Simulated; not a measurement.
Reactions of `Cl[SiH](Cl)I`.

Calculated with an electronic-structure code (gas phase, PBE0-D4/def2-TZVP geometries, no zero-point term in ΔE). CCSD(T)/CBS adds triple-zeta CCSD(T) − MP2 to the extrapolated MP2 energy (def2 sets, frozen cores). This one scheme is used for every species, atoms too. Open shells (•) are unrestricted, without spin–orbit coupling. Elements past krypton have def2 core potentials. For I outer-core shells are correlated without core-valence functions, so the limit isn't a true one: a few kJ/mol of doubt a bond, and 10 to 20 or more in all where bonds break to atoms. Each species was taken in one conformer, which may not be the lowest.

**Question.** Order these by ΔE at CCSD(T)/CBS, lowest first. (An estimate is asked.)
A. `Cl[SiH](Cl)I` → `ClI` + `[SiH]Cl`
B. `Cl[SiH](Cl)I` + `OC(F)(F)F` → `FC(F)(F)O[SiH](Cl)Cl` + HI
C. `Cl[SiH](Cl)I` → H• + `Cl[Si](Cl)I`•
D. `Cl[SiH](Cl)I` → `Cl[Si]Cl` + HI
E. `Cl[SiH](Cl)I` + CH₄ → `C[SiH](Cl)I` + HCl
F. `Cl[SiH](Cl)I` + `O[SiH2]O` → `O[SiH2]O[SiH](Cl)Cl` + HI
G. `Cl[SiH](Cl)I` + H₂ → `Cl[SiH2]Cl` + HI

**Answer.** F (-11.0 kcal/mol), B (-2.2 kcal/mol), G (+15.4 kcal/mol), E (+20.6 kcal/mol), D (+54.7 kcal/mol), C (+94.8 kcal/mol), A (+106.7 kcal/mol).

Largest T1 diagnostic: 0.013, for `[SiH]Cl`.

Wall times of runs on species here: PBE0-D4/def2-TZVP vibrational analysis (13 runs), 0.15 to 91 s each. They ran on 2 to 4 threads of various AMD EPYC and Arm Neoverse processors (where recorded). Some shared hosts; development build.
